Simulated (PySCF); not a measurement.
HBeFO (SMILES [OH][Be][F]), singlet, at a GFN2-xTB geometry (such geometries of metal compounds can be far from the true shape).

Here is a job for PySCF.
```python
from pyscf import gto, scf, dft

mol = gto.M(
    atom='''
Be   -0.00000000   -0.00000000   -0.03449687
F    -0.00000000   -0.00000000   -1.42221669
O     0.00000000    0.00000000    1.33302224
H     0.00000000    0.00000000    2.27375975
''',
    basis='def2-svpd',
    verbose=4,
    max_memory=1800,
)

mf = dft.RKS(mol)
mf.xc = 'camb3lyp'
mf = mf.density_fit(auxbasis='def2-universal-jkfit')
mf.kernel()
```

**Question.** What does this run give for the HOMO-LUMO gap, total energy, nuclear repulsion energy, number of basis functions?

**Answer.** 
```json
{
  "HOMO-LUMO gap": "11.62 eV",
  "total_energy": "-190.367762 Ha",
  "nuclear_repulsion_energy": "46.6448 Eh",
  "number_of_basis_functions": "66"
}
```
